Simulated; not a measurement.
The numbers below are computed, except where a source is named.
Species: the zinc ion Zn2+. Configuration: [Ar] 3d10. Level of theory: Dirac Kohn-Sham, PBE, spin-unpolarised, spherical densities, finite nucleus; Fermi nuclear charge, rms radius 3.9283 fm (a radial shooting solver on a logarithmic mesh with Libxc functionals).

Normalised radial functions P(r) = r R(r) (large component), r in bohr:

| r | 2p1/2 | 3p3/2 |
|---|---|---|
| 0.004987 | 0.0243 | 0.0071 |
| 0.007499 | 0.0490 | 0.0153 |
| 0.01128 | 0.0990 | 0.0326 |
| 0.01696 | 0.1971 | 0.0673 |
| 0.0255 | 0.3807 | 0.1333 |
| 0.03835 | 0.6970 | 0.2477 |
| 0.05767 | 1.1735 | 0.4169 |
| 0.08672 | 1.7430 | 0.6013 |
| 0.1304 | 2.1567 | 0.6639 |
| 0.1961 | 2.0498 | 0.3846 |
| 0.2949 | 1.3366 | -0.3176 |
| 0.4435 | 0.5119 | -1.0683 |
| 0.667 | 0.0923 | -1.2431 |
| 1.003 | 0.0057 | -0.7924 |
| 1.508 | 0.0001 | -0.2795 |
| 2.268 | 0.0000 | -0.0469 |
| 3.411 | 0.0000 | -0.0027 |
| 5.129 | 0.0000 | 0.0000 |
| 7.714 | 0.0000 | 0.0000 |

2p1/2: eigenvalue -1040.2 eV, 0 radial nodes, <r> = 0.196 bohr, 90 % of the charge inside 0.321 bohr. 3p3/2: eigenvalue -103.29 eV, 1 radial node at r = 0.251 bohr, <r> = 0.717 bohr, 90 % of the charge inside 1.11 bohr.

Time and hardware: the calculation behind this took 0.1 s (wall time) on one thread (processor not recorded).
